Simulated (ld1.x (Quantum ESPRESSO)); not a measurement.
## PBE TM dataset for Sm, scalar-relativistic all-electron reference.

ld1.x (Quantum ESPRESSO) 7.5 was run on this input:

```
&input
   title='Sm', zed=62., rel=1, dft='PBE', iswitch=3,
   config='[Xe] 4f5 5d1 6s2 6p0',
   nld=3, rlderiv=2.85, eminld=-5.0, emaxld=5.0, deld=0.02
 /
 &inputp
   pseudotype=2, tm=.true., lloc=1,
   nlcc=.false.,
   file_pseudopw='Sm.UPF', file_wfcaegen='ae.wfc', file_wfcncgen='nc.wfc', file_beta='beta', file_chi='chi'
 /
3
5S  1  0   2.00   0.00  2.20  2.20  0.0
5D  3  2   1.00   0.00  2.60  2.60  0.0
5P  2  1   6.00   0.00  2.55  2.55  0.0
 &test
   configts(1)='5s2 5p6 5d1 6s2 6p0'
 /
```

Command:

```bash
ld1.x < Sm.in > Sm.out
```

Output (shortened: banner, matrices, multipoles, cross overlaps and the repeated all-electron block are left out):

```
Program LD1 v.7.5
     --------------------------- All-electron run ----------------------------

     Sm
     scalar relativistic calculation

     atomic number is 62.00
     dft =PBE   lsd =0 sic =0 latt =0  beta=0.20 tr2=1.0E-14
     Exchange-correlation= PBE
                           (   1   4   3   4   0   0   0)
     mesh =1259 r(mesh) =  99.27220 a.u. xmin = -7.00 dx = 0.01250
     1 Ry =  13.60569312 eV, c = 137.03599908

     n l     nl                  e(Ry)          e(Ha)          e(eV)
     1 0     1S 1( 2.00)     -3431.3865     -1715.6933    -46686.3922
     2 0     2S 1( 2.00)      -561.1353      -280.5676     -7634.6346
     2 1     2P 1( 6.00)      -500.5678      -250.2839     -6810.5723
     3 0     3S 1( 2.00)      -123.3880       -61.6940     -1678.7794
     3 1     3P 1( 6.00)      -104.4579       -52.2289     -1421.2220
     4 0     4S 1( 2.00)       -24.9288       -12.4644      -339.1729
     4 1     4P 1( 6.00)       -18.6979        -9.3489      -254.3976
     3 2     3D 1(10.00)       -78.8396       -39.4198     -1072.6671
     5 0     5S 1( 2.00)        -3.4336        -1.7168       -46.7162
     5 1     5P 1( 6.00)        -1.9107        -0.9554       -25.9964
     4 2     4D 1(10.00)        -9.9553        -4.9776      -135.4482
     4 3     4F 1( 5.00)        -0.5851        -0.2926        -7.9608
     5 2     5D 1( 1.00)        -0.2014        -0.1007        -2.7408
     6 0     6S 1( 2.00)        -0.2936        -0.1468        -3.9947
     6 1     6P 1( 0.00)        -0.0982        -0.0491        -1.3363

     final scf error:  7.0E-15 reached in  36 iterations

     Etot =  -20854.215959 Ry,  -10427.107979 Ha, -283736.062657 eV

     Ekin =   22293.831632 Ry,   11146.915816 Ha,  303323.031722 eV
     Encl =  -50742.541886 Ry,  -25371.270943 Ha, -690387.453185 eV
     Eh   =    8064.311832 Ry,    4032.155916 Ha,  109720.552030 eV
     Exc  =    -469.817536 Ry,    -234.908768 Ha,   -6392.193224 eV

     normalization and overlap integrals

     s(1S/1S) =  1.000000  <r> =   0.0227  <r2> =    0.0007  r(max) =   0.0144
     s(2S/2S) =  1.000000  <r> =   0.0970  <r2> =    0.0111  r(max) =   0.0819
     s(2P/2P) =  1.000000  <r> =   0.0855  <r2> =    0.0089  r(max) =   0.0662
     s(3S/3S) =  1.000000  <r> =   0.2549  <r2> =    0.0743  r(max) =   0.2341
     s(3P/3P) =  1.000000  <r> =   0.2533  <r2> =    0.0744  r(max) =   0.2283
     s(4S/4S) =  1.000000  <r> =   0.5783  <r2> =    0.3773  r(max) =   0.5408
     s(4P/4P) =  1.000000  <r> =   0.6119  <r2> =    0.4257  r(max) =   0.5615
     s(3D/3D) =  1.000000  <r> =   0.2310  <r2> =    0.0628  r(max) =   0.1869
     s(5S/5S) =  1.000000  <r> =   1.3873  <r2> =    2.1637  r(max) =   1.2497
     s(5P/5P) =  1.000000  <r> =   1.6186  <r2> =    2.9754  r(max) =   1.4160
     s(4D/4D) =  1.000000  <r> =   0.6675  <r2> =    0.5167  r(max) =   0.5830
     s(4F/4F) =  1.000000  <r> =   0.9249  <r2> =    1.1280  r(max) =   0.6052
     s(5D/5D) =  1.000000  <r> =   2.8596  <r2> =   10.0661  r(max) =   2.0095
     s(6S/6S) =  1.000000  <r> =   4.0995  <r2> =   19.0865  r(max) =   3.4829
     s(6P/6P) =  1.000000  <r> =   5.7239  <r2> =   37.7718  r(max) =   4.6430

     ------------------------ End of All-electron run ------------------------

     --------------------- Generating NC pseudopotential ---------------------

      Generating local pot.: lloc=1, matching radius rcloc =   2.5500

      Wfc   5S  rcut= 2.221  Using Troullier-Martins method

      Wfc   5D  rcut= 2.580  Using Troullier-Martins method

     ------------------- End of pseudopotential generation -------------------

     Computing logarithmic derivative in   2.83385

       Warning: n=1, l=0 expected 0 nodes, found 1
       Setting wfc to zero for this iteration
       (This warning will only be printed once per wavefunction)

       Warning: n=3, l=1 expected 1 nodes, found 0
       Setting wfc to zero for this iteration
       (This warning will only be printed once per wavefunction)

     Computing logarithmic derivative in   2.83385
     Computing the partial wave expansion
     R is outside the sphere for l=    0 j= 0.00
       no projector for channel:   1
     R is outside the sphere for l=    2 j= 0.00

     ---------------------- Testing the pseudopotential ----------------------

     Sm
     scalar relativistic calculation

     atomic number is 62.00   valence charge is 11.00
     dft =PBE   lsd =0 sic =0 latt =0  beta=0.20 tr2=1.0E-14
     mesh =1259 r(mesh) =  99.27220 xmin = -7.00 dx = 0.01250

     n l     nl             e AE (Ry)        e PS (Ry)    De AE-PS (Ry)
     1 0     5S   1( 2.00)       -3.43358       -3.43358       -0.00000
     2 1     5P   1( 6.00)       -1.91070       -1.91070        0.00000
     3 2     5D   1( 1.00)       -0.20144       -0.20144       -0.00000
     2 0     6S   1( 2.00)       -0.29360       -0.30268        0.00908  !
     3 1     6P   1( 0.00)       -0.09822       -0.02947       -0.06875  !

     eps = 5.1E-15  iter = 30

     Etot =  -20854.215959 Ry,  -10427.107979 Ha, -283736.062657 eV
     Etotps =   -71.495171 Ry,     -35.747586 Ha,    -972.741361 eV

     Ekin =      18.099613 Ry,       9.049806 Ha,     246.257776 eV
     Encl =    -136.239025 Ry,     -68.119513 Ha,   -1853.626368 eV
     Ehrt =      55.023708 Ry,      27.511854 Ha,     748.635687 eV
     Ecxc =      -8.948907 Ry,      -4.474453 Ha,    -121.756080 eV
     Epseu=       0.569440 Ry,       0.284720 Ha,       7.747624 eV

     ---------------------- End of pseudopotential test ----------------------
```

Generation and configuration tests took about 4.3 s on one core of a shared server CPU.
